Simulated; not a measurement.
One change: `C[Si](F)(F)F` becomes `C=C[Si](F)(F)F`.

PBE0-D4/def2-TZVP geometries, multiplicity 1. Each molecule was computed in one conformer, which needn't be the lowest.

| property | `C[Si](F)(F)F` |
| --- | --- |
| HOMO energy (ωB97M-V/def2-TZVPP) / eV | -12.74 |
| size of the dipole moment (ωB97M-V/def2-TZVPP) / D | 2.35 |
| LUMO energy (ωB97M-V/def2-TZVPP) / eV | 2.36 |
| zero-point energy (PBE0-D4/def2-TZVP) / kJ/mol | 121.6 |
| HOMO energy (PBE/def2-TZVPP) / eV | -8.87 |
| LUMO energy (PBE/def2-TZVPP) / eV | 0.05 |

Give the same properties after the change, and the shifts. (An estimate is asked.)

Computed: 
```
                                          property  `C=C[Si](F)(F)F`  shift
             HOMO energy (ωB97M-V/def2-TZVPP) / eV            -11.16   1.58
size of the dipole moment (ωB97M-V/def2-TZVPP) / D              2.56   0.21
             LUMO energy (ωB97M-V/def2-TZVPP) / eV              0.98  -1.38
    zero-point energy (PBE0-D4/def2-TZVP) / kJ/mol             137.5   15.9
                 HOMO energy (PBE/def2-TZVPP) / eV             -7.71   1.16
                 LUMO energy (PBE/def2-TZVPP) / eV             -2.19  -2.24
```

With PBE0 the HOMO rises by 1.53 eV and the LUMO falls by 2.08 eV, so the gap narrows by about 3.61 eV. PBE moves the HOMO by 1.16 eV and ωB97M-V by 1.58 eV. The zero-point energy changes by 15.9 kJ/mol with +3 modes. Dipoles are sizes alone; their direction can turn.

Positive LUMOs are unbound, so they and the gaps depend on the basis.

Wall times of runs on species here (8 to 9 atoms): PBE0-D4/def2-TZVPP single point (2 runs), 1.9 to 2.7 s each; B97M-V/def2-TZVPP single point (2 runs), 4.7 to 6 s each; wB97M-V/def2-TZVPP single point (2 runs), 6.5 to 9 s each; PBE0-D4/def2-TZVP relaxation (2 runs), 15 to 28 s each; PBE0-D4/def2-TZVP vibrational analysis (2 runs), 71 s to 2.3 min each. They ran on 2 to 4 threads of Intel Xeon Platinum 8259CL (where recorded). Some hosts were shared, and the program was a development build.
